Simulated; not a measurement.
Reactions of C4H6F2 (`CCC(F)=CF`).

Computed with an electronic-structure code on PBE0-D4/def2-TZVP structures; ΔE is electronic, products minus reactants. CCSD(T)/CBS adds triple-zeta CCSD(T) − MP2 to the extrapolated MP2 energy (def2 sets, frozen cores). This one scheme is used for every species. Double bonds are as drawn, so ΔE can hold a change between cis and trans. DFT in def2-TZVPP. B3LYP here is the variant with VWN-RPA as its local correlation; programs differ in this. For Ge, Se outer-core shells are correlated without core-valence functions, which leaves a few kJ/mol of doubt a bond. Scalar relativity is left out up to krypton. One conformer a species, not always the lowest.

| reaction | B3LYP-D4 (kJ/mol) | B2PLYP (kJ/mol) | ωB97X-V (kJ/mol) | CCSD(T)/CBS(def2) (kJ/mol) |
| --- | --- | --- | --- | --- |
| `CC/C(F)=C\F` + `[OH][GeH3]` → `CC[O][GeH3]` + `F/C=C/F` | 62 | 64 | 65 | 68 |
| `CC/C(F)=C\F` + `ClB(Cl)[SeH]` → `C[Se]B(Cl)Cl` + `C/C(F)=C\F` | -7 | -6 | -3 | -5 |
| `CC/C(F)=C\F` + HCl → `F/C=C(\F)Cl` + `CC` | 48 | 49 | 51 | 55 |
| `CC/C(F)=C\F` + `C/C(Cl)=C\O` → `C/C(O)=C(\C)Cl` + `C/C(F)=C\F` | -37 | -36 | -36 | -36 |
| `CC/C(F)=C\F` + `C[Si](O)(F)F` → `CCO[Si](C)(F)F` + `F/C=C/F` | 61 | 67 | 65 | 71 |

Largest T1 diagnostic: 0.012, for `F/C=C/F`.

Wall times of runs on species here: PBE0-D4/def2-TZVP vibrational analysis (12 runs), 1.5 s to 2.9 min each. They ran on 2 to 4 threads of various AMD EPYC, Arm Neoverse and Intel Xeon processors (where recorded). Some shared hosts; development build.
